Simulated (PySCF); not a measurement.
The PySCF input:
```python
from pyscf import gto, scf, dft

mol = gto.M(
    atom='''
Si    1.30428247   -0.05685822    0.07372436
Si   -0.96457077    0.04804687   -0.07166066
H    -1.64097373    1.35010463   -0.26644745
H    -1.42237526   -0.40812985    1.26297987
H    -1.69261477   -0.81861577   -1.02542429
''',
    basis='cc-pv(d+d)z',
    spin=1,
    verbose=4,
)

mf = dft.UKS(mol)
mf.xc = 'tpss'
mf = mf.density_fit(auxbasis='def2-universal-jkfit')
mf.kernel()
mf.analyze()
```

Problem. What does this run give for the dipole moment, number of basis functions, nuclear repulsion energy, total energy, <S^2>, HOMO energy?

Solution. 
```
Property                         Result
-------------------------  ------------
dipole moment                    0.33 D
number of basis functions            61
nuclear repulsion energy     68.2493 Eh
total energy               -580.7342 Eh
<S^2>                             0.756
HOMO energy                    -4.94 eV
```

These values belong to the state on which the SCF converged, which isn't shown to be the lowest.
